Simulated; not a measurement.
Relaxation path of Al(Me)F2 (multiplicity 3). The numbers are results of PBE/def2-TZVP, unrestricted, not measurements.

```xyz
7

Al     0.8575     0.6384     0.0259
C     -0.7431    -0.5436    -0.0151
H     -0.5609    -1.4572    -0.6486
H     -1.6239    -0.0889    -0.4260
H     -0.9585    -0.9317     0.9332
F      0.7581     2.2005    -0.4798
F      2.2709     0.1825     0.6105
```
Charge 0, spin multiplicity 3.

Energy above the end point at the optimiser's evaluations (trial steps that it rejected included):

```
evaluation  kcal/mol
----------  --------
1              69.75
4               8.97
8               0.37
11              0.05
15              0.04
18              0.03
22              0.02
25              0.01
29              0.00
32              0.00
36              0.00
39              0.00
```

Distances along the way (Å):

| evaluation | H4–F6 | Al1–C2 |
|---|---|---|
| 1 | 3.30 | 1.99 |
| 8 | 2.81 | 2.58 |
| 16 | 2.81 | 2.77 |
| 23 | 2.78 | 2.77 |
| 31 | 2.75 | 2.78 |
| 39 | 2.75 | 2.78 |

Outcome: it ends as a complex of CH3 + AlF2 (closest contact H4···F6 2.8 Å), SMILES [CH3].[F][Al][F]; minimum of the loosely bound pieces (Cs). Which piece holds the spin is not read from the run. Distances between the pieces and their soft modes are only loosely converged. At this level the state lies 80.3 kcal/mol above the end found at multiplicity 1. <S²> = 2.00.
